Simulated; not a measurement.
Input (RI-MP2/def2-TZVPPD):
A basis named .json is the Basis Set Exchange file of that set.

Input:
```yaml
crystal:
  periodic: [false, false, false]
  atoms:
    - {symbol: Se, position_ang: [-0.00483803, -0.00060100, 0.68657595]}
    - {symbol: Cl, position_ang: [1.11237023, 1.27416554, -0.67765679]}
    - {symbol: Cl, position_ang: [-1.10269418, -1.27296353, -0.69549512]}
basis:
  gaussian:
    orbitals: def2-TZVPPD.json
    fitting: {mean_field: def2-universal-jkfit, correlation: def2-TZVPPD-RIFIT.json}
total_charge: 1
magnetization: {spin_polarized: true, initial_magnetization: 1}
correlation: {method: mp2, electrons: outside_noble_gas}
```

Output:

```
Functional definition: HF
integrals: 0.11 GiB planned
522 factors; integrals over basis functions are off by at most 1.4e0 eV
453 factors; integrals over basis functions are off by at most 1.2e2 eV
mean field: 0.59 GiB planned
mean field evaluation 1: about -90299.6331 eV, gradient 1.9e1 eV
mean field evaluation 2: about -90300.8625 eV, gradient 1.6e1 eV
mean field evaluation 4: about -90302.0786 eV, gradient 1.3e0 eV
mean field evaluation 8: about -90302.1291 eV, gradient 3.0e-3 eV
mean field -90302.12907168 eV, -3318.5420344026 hartree, gradient 1.5e-6 eV, S^2 0.769032; 0 other end points of the search recorded, 0 dependent functions left out
24 core orbitals not correlated
reference -90302.12907168 eV, -3318.5420344026 hartree; 10, 9 occupied and 125, 126 virtual orbitals, 453 factors
second order -13.84302944 eV of doubles, -0.00000000 eV of singles
Total energy: -90315.97210111 eV, -3319.0507563512 hartree
```

This state (charge 1, doublet) is run at the relaxed geometry of the species with charge 0 and multiplicity 1.
